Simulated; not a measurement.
Reactions of `[OH][GaH][NH][InH2]`.

Program: an electronic-structure code. Geometries: PBE0-D4/def2-TZVP. ΔE: electronic, gas phase. CBS: MP2 limit from def2 TZ/QZ plus the TZ coupled-cluster correction, frozen cores. This one scheme is used for every species. Functionals use def2-TZVPP. def2 core potentials past Kr. For Ga, In outer-core shells are correlated without core-valence functions, which leaves a few kJ/mol of doubt a bond. Scalar relativity is left out up to krypton. One conformer a species, not always the lowest. Close contacts that the SMILES don't draw, and that count in the energies: In···N 2.39 Å in `N[SiH2][NH][InH2]`.

```
                                                                           reaction  ωB97M-V (eV)  CCSD/CBS(def2) (eV)  HF/CBS(def2) (eV)  revPBE-D4 (eV)  CCSD(T)/CBS(def2) (eV)
`[OH][GaH][NH][InH2]` + `N[SiH2][SiH2]F` → `[OH][GaH][SiH2]F` + `N[SiH2][NH][InH2]`         -0.69                -0.62              -0.54           -0.57                   -0.63
                `[OH][GaH][NH][InH2]` + `CCC` → `C[CH](C)[InH2]` + `[NH2][GaH][OH]`          0.77                 0.80               0.89            0.73                    0.80
                     `[OH][GaH][NH][InH2]` + NH₃ → `[NH2][GaH][OH]` + `[NH2][InH2]`          0.12                 0.16               0.08            0.15                    0.19
                      `[OH][GaH][NH][InH2]` + H₂S → `[SH][InH2]` + `[NH2][GaH][OH]`         -0.73                -0.68              -0.83           -0.72                   -0.65
             `[OH][GaH][NH][InH2]` + `F[SiH3]` → `[OH][GaH][SiH2]F` + `[NH2][InH2]`          0.47                 0.58               0.63            0.31                    0.59
                   `[OH][GaH][NH][InH2]` + `CCO` → `CC[O][InH2]` + `[NH2][GaH][OH]`         -0.01                 0.01               0.00           -0.04                    0.02
```

Largest T1 diagnostic: 0.016, for `CC[O][InH2]`.

Wall times of runs on species here (3 to 13 atoms): revPBE-D4/def2-TZVPP single point (14 runs), 0.15 to 4.9 s each; PBE0-D4/def2-TZVPP single point (14 runs), 0.25 to 7 s each; PBE0-D4/def2-TZVP relaxation (14 runs), 0.6 to 79 s each; PBE0-D4/def2-TZVP vibrational analysis (14 runs), 2.9 s to 10 min each. They ran on 2 to 4 threads of various AMD EPYC and Arm Neoverse processors (where recorded). Some hosts were shared, and the program was a development build.
